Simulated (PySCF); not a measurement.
## [Gd(C4H4)H2]− at several levels of theory

Computed with PySCF 2.14.0 (density fitting, no spin-orbit coupling) at the geometry relaxed with TPSS:

```xyz
11
[Gd(C4H4)H2]− (singlet in the valence; each metal's 4f electrons, 7 of them, lie in its core potential, out of spins and levels)
Gd    0.1557    0.0000   -0.6040
C     0.6928    0.7601    1.6673
C    -0.7713    0.7076    1.8461
C    -0.7713   -0.7076    1.8461
C     0.6928   -0.7601    1.6673
H     1.4322    1.4314    2.1278
H    -1.5742    1.4559    1.7599
H    -1.5742   -1.4559    1.7599
H     1.4322   -1.4314    2.1278
H     1.6838    0.0000   -2.1655
H    -1.8570    0.0000   -1.3546
```

```
level                                                 basis    state  HOMO (eV)  gap (eV)  charge on Gd1 (e)  population of f-type functions on Gd1 (polarisation alone where 4f lies in the core)  dipole about the centre of mass (D)  largest force component (eV/Å)
 TPSS     Gd lcecp-1-SVP with ECP53, C def2-SVP, H def2-SVP  singlet       0.23      2.38               0.37                                                                                  0.03                                 0.81                            0.01
 TPSS  Gd lcecp-1-TZVP with ECP53, C def2-TZVP, H def2-TZVP  singlet       0.15      2.37               0.73                                                                                  0.03                                 0.69                            0.24
```

In the lcecp rows the 4f levels are missing from HOMO and gap, and the state counts the valence alone.

Charges are Mulliken's, which hang on the basis. The relaxation used the grid (50, 194), these runs (75, 302) or, all-electron (x2c bases, spin-free X2C Hamiltonian), (99, 590).

Question: Order these levels, in the first row's basis, by the HOMO–LUMO gap they give here, smallest first.
A. r2SCAN
B. PBE0
C. B3LYP
D. TPSSh

Answer: A (2.58 eV), D (3.02 eV), C (3.32 eV), B (3.81 eV).

Question: And their other results?

Answer: 
```tsv
level	state	HOMO (eV)	gap (eV)	charge on Gd1 (e)	population of f-type functions on Gd1 (polarisation alone where 4f lies in the core)	dipole about the centre of mass (D)	largest force component (eV/Å)
PBE0	singlet	-0.73	3.81	0.35	0.03	0.69	0.35
B3LYP	singlet	-0.51	3.32	0.24	0.03	0.72	0.22
TPSSh	singlet	-0.15	3.02	0.43	0.03	0.74	0.15
r2SCAN	singlet	0.07	2.58	0.33	0.03	0.73	0.13
```

In the first row's basis the gap widens with exact exchange: 2.4 to 2.6 eV for TPSS, r2SCAN (none); 3.0 to 3.8 eV for TPSSh, B3LYP, PBE0 (a fixed share).

No frequency check is given that shows the relaxed geometry to be a minimum. An lcecp potential fixes the number of 4f electrons, so in runs with it no electron can move into or out of that shell.

The highest filled level of some runs lies above zero, as often for anions with such functionals and bases.

Cost: 6 timed runs behind this (inputs of 11 atoms) took 6 to 46 s of wall time each (median 9.9 s), on 2 threads of Arm Neoverse V2. The hosts were shared with other jobs.
